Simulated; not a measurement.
`[CH3][SnH]([AlH2])[SiH3]` + `N[Si]1(Cl)CO1` → `[AlH2][NH][Si]1(Cl)CO1` + `[CH3][SnH2][SiH3]`  (cleavage of the Al–Sn bond)

Program: an electronic-structure code. Geometries: PBE0-D4/def2-TZVP. ΔE: electronic, gas phase. CCSD(T)/CBS adds triple-zeta CCSD(T) − MP2 to the extrapolated MP2 energy (def2 sets, frozen cores). def2 core potentials past Kr. For Sn outer-core shells are correlated without core-valence functions, which leaves a few kJ/mol of doubt a bond. One conformer a species, not always the lowest.

```csv
species,CCSD(T)/CBS(def2) energy (Eh)
`[CH3][SnH]([AlH2])[SiH3]`,-788.57268
`N[Si]1(Cl)CO1`,-919.26930
`[AlH2][NH][Si]1(Cl)CO1`,-1161.90955
`[CH3][SnH2][SiH3]`,-545.95552
```

Work out ΔE.

ΔE = (-1161.90955) + (-545.95552) − (-788.57268) − (-919.26930) = -0.02309 Eh = -60.6 kJ/mol.

Largest T1 diagnostic among the species: 0.012.

Wall times of runs on species here: PBE0-D4/def2-TZVP vibrational analysis (2 runs), 2 to 3.9 min each. They ran on 4 threads (processor not recorded). Development build of the program.
